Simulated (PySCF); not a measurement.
CH$_{6}$OSi (SMILES CO[SiH3]), singlet, at a GFN2-xTB geometry.

Here is a job for PySCF.
```python
from pyscf import gto, scf, dft, solvent

mol = gto.Mole()
mol.atom = '''
    Si    1.03708432   -0.23924067    0.13235057
    O    -0.43133578   -0.00227181   -0.51080097
    C    -1.60195767    0.43784834    0.10177339
    H     1.73608175   -0.68215069   -1.06080306
    H     1.57341653    0.99912999    0.70781928
    H     0.99719348   -1.24269778    1.20176566
    H    -1.46461899    1.42782301    0.54481462
    H    -2.38272208    0.49241985   -0.65852571
    H    -1.91609905   -0.25407046    0.88778862
'''
mol.basis = '6-31g'
mol.verbose = 4
mol.build()

mf = dft.RKS(mol)
mf.xc = 'm062x'
mf = mf.PCM()
mf.with_solvent.method = 'SS(V)PE'
mf.with_solvent.eps = 35.688
mf.kernel()
```

Q: What Mulliken (on the basis functions themselves) charges in atom order does PySCF with M062X/6-31G, SS(V)PE(acetonitrile) give?

A: Si1 0.85, O2 -0.80, C3 -0.16, H4 -0.11, H5 -0.14, H6 -0.14, H7 0.16, H8 0.18, H9 0.16

Q: Estimate the dipole moment that M062X/6-31G, SS(V)PE(acetonitrile) returns for this input.

A: 1.86 D

Q: Predict the HOMO-LUMO gap from M062X/6-31G, SS(V)PE(acetonitrile).

A: 10.56 eV
